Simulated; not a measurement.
Reaction (formal exchange of groups at the Si–O bond): `CO[Si](O)(O)O[SiH3]` + `OC(F)CF` → `OC(F)([SiH3])CF` + `CO[Si](O)(O)O`

Gas-phase electronic energies from the program, PBE0-D4/def2-TZVP geometries. CCSD(T)/CBS is the MP2 limit (def2-TZVPP, def2-QZVPP) plus CCSD(T) − MP2 in def2-TZVPP, frozen cores. Functionals use def2-TZVPP. B3LYP here is the variant with VWN-RPA as its local correlation; programs differ in this. One conformer a species, not always the lowest.

| level | ΔE (kcal/mol) | difference from CCSD(T)/CBS |
| --- | --- | --- |
| PBE-D4 | 29.3 | -4.3 |
| r2SCAN-D4 | 32.7 | -0.9 |
| PBE0-D4 | 32.0 | -1.6 |
| B3LYP-D4 | 34.1 | 0.5 |
| ωB97X-V | 33.2 | -0.4 |
| ωB97M-V | 32.9 | -0.7 |
| B2PLYP | 34.7 | 1.1 |
| PBE | 29.4 | -4.2 |
| r2SCAN | 32.6 | -1.0 |
| PBE0 | 32.0 | -1.6 |
| B3LYP | 34.2 | 0.6 |
| HF/def2-TZVPP | 41.4 | 7.8 |
| MP2/def2-TZVPP | 34.7 | 1.1 |
| SCS-MP2/def2-TZVPP | 35.7 | 2.1 |
| CCSD/def2-TZVPP | 35.3 | 1.7 |
| CCSD(T)/def2-TZVPP | 34.1 | 0.5 |
| HF/def2-QZVPP | 41.9 | 8.3 |
| MP2/def2-QZVPP | 34.5 | 0.9 |
| SCS-MP2/def2-QZVPP | 35.6 | 2.0 |
| HF/CBS(def2) | 42.0 | 8.4 |
| MP2/CBS(def2) | 34.1 | 0.5 |
| CCSD/CBS(def2) | 34.7 | 1.1 |
| CCSD(T)/CBS | 33.6 | 0 |

Largest T1 diagnostic among the species: 0.012.

From PBE to PBE0 (25 % exact exchange), in def2-TZVPP and without D4, ΔE moves by +2.6 kcal/mol. In def2-TZVPP, CCSD(T) changes the Hartree–Fock value by −7.3 kcal/mol (the triples alone add −1.1 kcal/mol) and MP2 changes it by −6.7 kcal/mol.

CCSD(T)/CBS has its own doubt, a few kJ/mol and more with outer-core shells, so smaller differences from it don't rank the levels.

Wall-clock times of runs on species here (9 to 15 atoms): PBE-D4/def2-TZVPP single point (4 runs), 2.5 to 2.9 s each on 2 to 4 threads, plus one NVIDIA H100 GPU for one of the runs; CCSD(T)/def2-TZVPP single point (4 runs), 11 s to 6.1 min each on 2 to 4 threads, plus one NVIDIA H100 GPU for one of the runs. They ran on AMD EPYC 7R13 or Arm Neoverse V2. The hosts and some GPUs were shared with other jobs. The program was a development build.
